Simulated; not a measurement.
Isoelectronic series with 4 electrons, each ion in its NIST ground configuration. Calculated with a radial shooting solver on a logarithmic mesh with Libxc functionals: scalar-relativistic Kohn-Sham, PBEsol, spin-polarised, spherical densities, finite nucleus; Fermi nuclear charge, rms radius of each element as measured or else 0.836 A^(1/3) + 0.57 fm. Total energies (hartree) and orbital eigenvalues (hartree) (* marks an orbital that is empty in some or all of the ions):

ion     configuration  E (hartree)        3s*        2p*         2s         1s
Xe50+        [He] 2s2  -3714.45134  -150.4413  -334.6922  -349.4344  -1446.892
La53+        [He] 2s2   -4165.7284  -169.4892  -375.9747  -393.7232  -1624.313
Nd56+        [He] 2s2   -4647.1389  -189.8374  -419.8229  -441.1410  -1813.578
Eu59+        [He] 2s2   -5159.7188  -211.5280  -466.2741  -491.8125  -2015.072
Dy62+        [He] 2s2   -5704.7053  -234.6089  -515.3677  -545.8817  -2229.259
Tm65+        [He] 2s2   -6283.4591  -259.1335  -567.1456  -603.5088  -2456.646
Hf68+        [He] 2s2   -6897.3693  -285.1585  -621.6525  -664.8649  -2697.746
Re71+        [He] 2s2   -7548.2155  -312.7517  -678.9352  -730.1567  -2953.225
Pt74+        [He] 2s2   -8237.7833  -341.9849  -739.0436  -799.6031  -3223.742
Tl77+        [He] 2s2   -8968.2054  -372.9411  -802.0304  -873.4599  -3510.088
Po80+        [He] 2s2   -9741.7698  -405.7112  -867.9512  -952.0085  -3813.106
Fr83+        [He] 2s2  -10561.0667  -440.3978  -936.8647  -1035.569  -4133.748
Th86+        [He] 2s2  -11429.3156  -477.1233  -1008.832  -1124.525  -4473.206
Np89+        [He] 2s2  -12350.4846  -516.0335  -1083.918  -1219.344  -4832.963
Cm92+        [He] 2s2  -13327.5980  -557.2617  -1162.193  -1320.446  -5214.079
Es95+        [He] 2s2  -14365.9042  -600.9999  -1243.727  -1428.453  -5618.506
No98+        [He] 2s2  -15470.4097  -647.4454  -1328.597  -1544.007  -6048.053
Hs104+       [He] 2s2  -17904.4333  -749.4597  -1508.666  -1801.059  -6992.130

Estimate the row of Db101+ ([He] 2s2).

Answer. E (hartree) -16647.1627; 3s* -696.8314; 2p* -1416.882; 2s -1667.874; 1s -6504.914.

Time and hardware: 19 timed runs behind this took 0.05 to 0.06 s of wall time each (median 0.06 s), on one thread (processor not recorded).
